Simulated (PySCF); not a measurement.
Method used: core-valence-separated Tamm–Dancoff BHandHLYP/aug-pcX-1 (pcseg-1 on H) in PySCF, non-relativistic, gas phase, PBE0-D3(BJ)/def2-SVP geometry. BHandHLYP without relativity tends to put these K edges a few eV too low, so spacings mean more than positions.

Main lines of an unknown, eV (oscillator strength): C K: 282.1 (0.058), 282.2 (0.058), 282.9 (0.033), 283.0 (0.060), 283.1 (0.030). Listed: the first five lines at most of each edge with a tenth or more of its strongest line's intensity; roots within 0.03 eV on the same or equivalent atoms are summed. Only the lowest roots were sought, and the top ones are left out.

Task: Which candidate gives them?
A. `c1(C)ccccc1`
B. `[C@H]12[C@H]3[C@H]4[C@@H]2[C@H]4C[C@H]31`
C. `C#CC#CCCC`
D. `C=CC#CC(=C)C`

Result: D. 

- `C=CC#CC(=C)C`: C K: 282.1 (0.058), 282.2 (0.058), 282.9 (0.033), 283.0 (0.060), 283.1 (0.030). First C line listed at 282.1 eV, hole on the terminal =CH2 carbon (1s→π*).
- `Cc1ccccc1`: C K: 283.0 (0.037), 283.0 (0.086), 283.1 (0.030), 283.1 (0.118), 283.2 (0.097). First C line listed at 283.0 eV, hole on the aromatic CH carbon (1s→π*).
- `C1[C@H]2[C@@H]3[C@H]2[C@@H]2[C@H]1[C@H]32`: C K: 285.6 (0.013), 285.8 (0.021), 285.8 (0.068), 286.1 (0.020), 286.2 (0.110). First C line listed at 285.6 eV, hole on the ring CH2 carbon.
- `C#CC#CCCC`: C K: 283.2 (0.058), 283.2 (0.059), 283.4 (0.121), 283.6 (0.015), 283.7 (0.076). First C line listed at 283.2 eV, hole on the terminal alkyne carbon (1s→π*).

One conformer each; other structures than these candidates weren't tested.

Run times: 4 timed runs behind this (inputs of 15 atoms) took 28 to 77 s of wall time each, on one thread of Intel Xeon Platinum 8488C (where recorded). Some hosts were shared, so the times are rough.
